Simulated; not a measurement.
Reaction (cleavage of the B–Si bond): `B[SiH]1CC1=C` + `NCS` → `BNCS` + `C=C1C[SiH2]1`

Program: an electronic-structure code. Geometries: PBE0-D4/def2-TZVP. ΔE: electronic, gas phase. CCSD(T)/CBS is the MP2 limit (def2-TZVPP, def2-QZVPP) plus CCSD(T) − MP2 in def2-TZVPP, frozen cores. Functionals use def2-TZVPP. Each species was taken in one conformer, which may not be the lowest.

```csv
level,ΔE (kJ/mol)
B2PLYP,-166.4
MP2/CBS(def2),-166.6
```

Task: What does CCSD(T)/CBS give? (Estimate.)

Result: Computed: -161.5 kJ/mol. The listed levels differ from it by -4.9, -5.1 kJ/mol.

Largest T1 diagnostic among the species: 0.016.

In def2-TZVPP, CCSD(T) changes the Hartree–Fock value by +9.0 kJ/mol (the triples alone add +1.7 kJ/mol) and MP2 changes it by +3.8 kJ/mol. From PBE to PBE0 (25 % exact exchange), in def2-TZVPP and without D4, ΔE moves by −5.8 kJ/mol.

CCSD(T)/CBS has its own doubt, a few kJ/mol and more with outer-core shells, so smaller differences from it don't rank the levels.

Wall times of runs on species here: PBE0-D4/def2-TZVP vibrational analysis (3 runs), 53 s to 2.9 min each. They ran on 2 threads of Arm Neoverse V2 or Intel Xeon Platinum 8375C. Shared hosts; development build.
